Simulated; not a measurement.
Values are calculated unless marked as measured or tabulated.
He I, configuration [He] (the NIST ground configuration).

Code: a radial shooting solver on a logarithmic mesh with Libxc functionals. Model: scalar-relativistic Kohn-Sham, SCAN, spin-polarised, spherical densities, finite nucleus; meta-GGA in the generalised Kohn-Sham scheme; Gaussian nuclear charge, rms radius 1.6755 fm.

Energy parts (eV):
total: -79.052
kinetic: 78.178
electron-nucleus: -183.819
Hartree: 55.564
exchange-correlation: -28.976

Orbitals (lengths in bohr, moments of r in powers of bohr; <r^-3> diverges for s and p1/2; r(90%) holds 90 % of the orbital's charge):
| orbital | occ. | eigenvalue (eV) | <r^4> | <r^-3> | <1/r> | r(90%) |
|---|---|---|---|---|---|---|
| 1s | 2 | -16.5375 | 4.282 | - | 1.689 | 1.72 |

The highest occupied level is 1s at -16.537 eV. Summed over all electrons, <r^2> = 2.439 bohr^2, which gives a Langevin (diamagnetic) susceptibility term of -1.93 x 10^-6 cm^3/mol. For comparison, the ionisation energy in NIST's Atomic Spectra Database is 24.587 eV (measured). In exact Kohn-Sham theory the highest level is minus the ionisation energy, but local and semilocal functionals leave it too shallow, through self-interaction and a potential that decays too fast; potentials with the right tail come closer.

Run on one thread of a shared host, so times are rough (Arm Neoverse N1): 0.1 s of CPU time, 0.1 s wall, 18 iterations on 2189 mesh points.
